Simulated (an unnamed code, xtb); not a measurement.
One start relaxed at several levels (xtb for GFN2-xTB, else the unnamed code in def2-TZVP with def2 ECPs; the unnamed code runs restricted): TaO2(OH), start shape: trigonal planar.

```xyz
5

Ta    -0.4389     0.4157     0.0568
O     -0.5467     1.9179    -1.3221
O     -2.0643    -0.0308     1.2094
O      1.4868    -0.7575     0.3083
H      1.5630    -1.5453    -0.2525
```
Charge 0, spin multiplicity 1.

The start has about Cs symmetry, which a relaxation tends to keep; saddle points are then followed down their imaginary modes, and whether a run stops on one can hang on numerical noise. Bonds are judged by distance (1.2 times the sum of covalent radii, 1.32 for bridging hydrogen, 1.5 where pieces are held stiffly; atoms across a flat four-ring of two O, N, S or halogen bridges, and doubly bridged s-block atoms, are not joined).

```csv
level,first stationary point,lowering from it (kcal/mol),final structure,point group,O–Ta bonds (Å),O–H bonds (Å),lowest mode (cm⁻¹),"rough cost (core-s, shared machine)"
GFN2-xTB,minimum,0.0,"same bonds, trigonal planar",C2v,1.751 to 1.803,0.957,33,-
B3LYP (VWN5)-D3(BJ),"first-order saddle, 198i cm⁻¹",0.4,"same bonds, pyramidal, angles summing to 326°",C1,1.747 to 1.927,0.960,184,300
```

The B3LYP saddle (Cs) is already pyramidal at Ta: its imaginary mode turns the OH group about the Ta–O bond, and the 0.4 kcal/mol comes from that turn. Spin–orbit coupling is left out, which matters for heavy atoms.
